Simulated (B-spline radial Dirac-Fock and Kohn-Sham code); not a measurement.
Form factor and incoherent scattering function of No⁹⁹⁺

System: No⁹⁹⁺, configuration 1s2 2s1.

The run's input, task.json:

```json
{"items": [{
  "Z": 102,
  "q": 99,
  "cfg": [[1, 0, 2], [2, 0, 1]],
  "A": 259,
  "rrms": 5.8989,
  "do": ["scatter"],
  "s": [0.0, 0.05, 0.1, 0.15, 0.2, 0.25, 0.3, 0.35, 0.4, 0.45, 0.5, 0.6, 0.7, 0.8, 0.9, 1.0, 1.1, 1.2, 1.4, 1.6, 1.8, 2.0, 2.5, 3.0, 3.5, 4.0, 5.0, 6.0],
  "pz": [0, 0.1, 0.2, 0.3, 0.4, 0.5, 0.6, 0.8, 1.0, 1.2, 1.4, 1.6, 1.8, 2.0, 2.5, 3.0, 4.0, 5.0, 7.0, 10.0, 15.0, 20.0, 30.0, 40.0, 60.0, 100.0],
  "hv_scatter": [1000, 5000, 8047.8, 10000, 20000, 30000, 500000, 1000000]
}]}
```

Command: `python xray_run.py task.json out`

Model: Dirac-Fock orbitals of the configuration average with a finite nucleus. Program: a radial B-spline solver. f₀ is the Fourier transform of the spherical electron density, S the Waller-Hartree incoherent function, and s = sin θ/λ.

| s (Å⁻¹) | f₀ | S |
| --- | --- | --- |
| 0 | 3.000 | 0.000 |
| 0.05 | 3.000 | 0.000 |
| 0.1 | 3.000 | 0.000 |
| 0.15 | 3.000 | 0.001 |
| 0.2 | 2.999 | 0.002 |
| 0.25 | 2.999 | 0.003 |
| 0.3 | 2.998 | 0.004 |
| 0.35 | 2.997 | 0.005 |
| 0.4 | 2.997 | 0.007 |
| 0.45 | 2.996 | 0.009 |
| 0.5 | 2.995 | 0.011 |
| 0.6 | 2.992 | 0.016 |
| 0.7 | 2.989 | 0.021 |
| 0.8 | 2.986 | 0.028 |
| 0.9 | 2.982 | 0.035 |
| 1 | 2.978 | 0.043 |
| 1.1 | 2.974 | 0.052 |
| 1.2 | 2.969 | 0.061 |
| 1.4 | 2.958 | 0.083 |
| 1.6 | 2.945 | 0.107 |
| 1.8 | 2.931 | 0.134 |
| 2 | 2.916 | 0.163 |
| 2.5 | 2.871 | 0.246 |
| 3 | 2.818 | 0.338 |
| 3.5 | 2.760 | 0.437 |
| 4 | 2.696 | 0.539 |
| 5 | 2.558 | 0.739 |
| 6 | 2.415 | 0.922 |

f₀ starts at the number of electrons, 3. The sum of ⟨r²⟩ over the electrons is 0.002966 bohr².

Values without a named source are computed, but for edge energies of neutral atoms, which are taken from tables.
